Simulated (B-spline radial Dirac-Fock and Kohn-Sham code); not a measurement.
**Two-hole binding energies of At³⁹⁺**

System: astatine as At³⁹⁺, configuration [Kr] 4d10.

Input of the calculation (task.json; shells as n, l, electrons):

```json
{"items": [{
  "Z": 85,
  "q": 39,
  "cfg": [[1, 0, 2], [2, 0, 2], [2, 1, 6], [3, 0, 2], [3, 1, 6], [3, 2, 10], [4, 0, 2], [4, 1, 6], [4, 2, 10]],
  "A": 210,
  "rrms": 5.5391,
  "do": ["binding", "quiet", "double"]
}]}
```

Run with: `python xray_run.py task.json out`

These are calculated numbers from a radial atomic solver; the model is multi-electron Dirac-Fock with separately optimised hole states, Breit and Lamb-shift corrections added in first order. U is the two-hole binding energy less the two single-hole energies, the effective repulsion of the holes after relaxation. Each two-hole energy is an average over J within one jj subconfiguration.

```tsv
holes	E(a) (eV)	E(b) (eV)	E(ab) (eV)	U (eV)
1s⁻¹ 3p3/2⁻¹	97391.9	5070.2	102640.9	178.8
1s⁻¹ 3d3/2⁻¹	97391.9	4565.6	102133.0	175.5
1s⁻¹ 3d5/2⁻¹	97391.9	4442.8	102003.0	168.2
2s⁻²	19167.4	19167.4	?	?
2s⁻¹ 2p3/2⁻¹	19167.4	15886.6	35347.0	293.0
2p1/2⁻¹ 2p3/2⁻¹	18454.7	15886.6	34690.6	349.3
2p3/2⁻²	15886.6	15886.6	32104.8	331.6
2s⁻¹ 3p1/2⁻¹	19167.4	5664.3	25000.3	168.6
2s⁻¹ 3d3/2⁻¹	19167.4	4565.6	23903.9	170.9
2p1/2⁻¹ 3d5/2⁻¹	18454.7	4442.8	23066.4	168.8
2p3/2⁻¹ 3d3/2⁻¹	15886.6	4565.6	20625.1	172.9
3p1/2⁻¹ 3p3/2⁻¹	5664.3	5070.2	10856.9	122.5
3d5/2⁻²	4442.8	4442.8	9020.0	134.3
4d5/2⁻²	1947.8	1947.8	3958.0	62.4
```

Problem. Give the missing two-hole energy and U.

Solution. E(ab) = 38664.2 eV and U = 329.4 eV.
